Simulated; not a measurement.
Isolated molecules relaxed with PBE0-D4/def2-TZVP; ΔE leaves out vibrations. CBS: MP2 limit from def2 TZ/QZ plus the TZ coupled-cluster correction, frozen cores. This one scheme is used for every species. DFT in def2-TZVPP. For Ge outer-core shells are correlated without core-valence functions, which leaves a few kJ/mol of doubt a bond. Scalar relativity is left out up to krypton. One conformer a species, not always the lowest.

`[CH3][AlH][GeH2][CH3]` + `N=CO` → `[CH3][GeH2]/[N]=C\O` + `[CH3][AlH2]`  (cleavage of the Ge–Al bond)

CCSD(T)/CBS gives +0.27 eV.

Another level gave +0.24 eV. Which?
A. B2PLYP/def2-TZVPP
B. HF/def2-TZVPP
C. PBE0/def2-TZVPP
D. r2SCAN/def2-TZVPP

A. B2PLYP 0.24, PBE0 0.38, HF/def2-TZVPP 0.18, r2SCAN 0.30 eV.

Largest T1 diagnostic among the species: 0.014.

The D4 term adds −0.03 eV with B3LYP and −0.01 eV with PBE0; it sums over pairs of atoms, weighted by their polarisabilities, and B3LYP, whose exchange is more repulsive, gets the larger term.

B3LYP here is the variant with VWN-RPA as its local correlation; programs differ in this.

CCSD(T)/CBS has its own doubt, a few kJ/mol and more with outer-core shells, so smaller differences from it don't rank the levels.

Wall times of runs on species here (6 to 13 atoms): PBE0-D4/def2-TZVPP single point (4 runs), 0.85 to 3.9 s each; CCSD(T)/def2-TZVPP single point (4 runs), 6 s to 6.6 min each. They ran on 2 to 4 threads of Arm Neoverse V1 or Arm Neoverse V2 (where recorded). Some hosts were shared, and the program was a development build.
